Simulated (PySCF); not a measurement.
C3H3ClF2. Atoms are numbered in the order given.

```xyz
9

C     -1.5784    -0.5798    -0.6996
C     -0.5265     0.0708    -0.2126
Cl    -0.6447     1.6102     0.5627
C      0.8895    -0.4387    -0.2807
F      0.9285    -1.6131    -0.9395
F      1.3734    -0.6374     0.9615
H     -1.4292    -1.5469    -1.1823
H     -2.5855    -0.1669    -0.6276
H      1.5506     0.2808    -0.7966
```

Geometry: PBE0-D3(BJ)/def2-SVP. Other conformers were not sampled.

These are PBE/def2-TZVP run with PySCF values and carry that method's errors.

ESP charges are fitted to the potential on shells at 1.4 to 2.0 van der Waals radii. Atomic charges (e):

| atom | Mulliken | IAO | ESP fit | meta-Löwdin |
|---|---|---|---|---|
| C1 | -0.28 | -0.31 | -0.38 | -0.26 |
| C2 | 0.05 | -0.05 | 0.03 | -0.02 |
| Cl3 | [?] | 0.00 | -0.06 | -0.02 |
| C4 | 0.25 | 0.42 | 0.24 | 0.42 |
| F5 | -0.16 | -0.28 | -0.15 | -0.27 |
| F6 | -0.15 | -0.28 | -0.16 | -0.27 |
| H7 | [?] | 0.18 | 0.19 | 0.15 |
| H8 | [?] | 0.17 | 0.19 | 0.14 |
| H9 | [?] | 0.15 | 0.09 | 0.12 |

### Question
What belongs in the gaps? (An estimate is asked for; the answer gives what the named calculation found.)

### Answer

- Cl3, Mulliken: -0.08
- H7, Mulliken: 0.15
- H8, Mulliken: 0.14
- H9, Mulliken: 0.07

### Question
Give the Mayer and Wiberg (Löwdin basis) orders of the bonds. (The exact figures need the calculation; the answer reports its results.)

### Answer

```json
[
 {"bond": "C1–C2", "Mayer": "1.88", "Wiberg": "2.11"},
 {"bond": "C2–Cl3", "Mayer": "1.07", "Wiberg": "1.69"},
 {"bond": "C2–C4", "Mayer": "0.96", "Wiberg": "1.17"},
 {"bond": "C4–F5", "Mayer": "1.12", "Wiberg": "1.76"},
 {"bond": "C4–F6", "Mayer": "1.13", "Wiberg": "1.77"},
 {"bond": "C1–H7", "Mayer": "0.93", "Wiberg": "0.86"},
 {"bond": "C1–H8", "Mayer": "0.94", "Wiberg": "0.88"},
 {"bond": "C4–H9", "Mayer": "0.96", "Wiberg": "0.85"}
]
```
